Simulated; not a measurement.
The gradient vanishes at this geometry of Cl2HSi.

```xyz
4

Cl    -1.7058    -0.8277    -0.0829
Si     0.0181     0.1639     0.4770
Cl     1.6864    -0.8461    -0.2055
H      0.0014     1.5100    -0.1885
```
Charge 0, spin multiplicity 2.

Task: Is this stationary point a minimum or a saddle point for PBE/def2-TZVP, unrestricted as run? Give the evidence from the Hessian.

Result: Minimum. Harmonic wavenumbers (cm⁻¹): 170, 493, 554, 624, 710, 2100. At this point <S²> = 0.75.
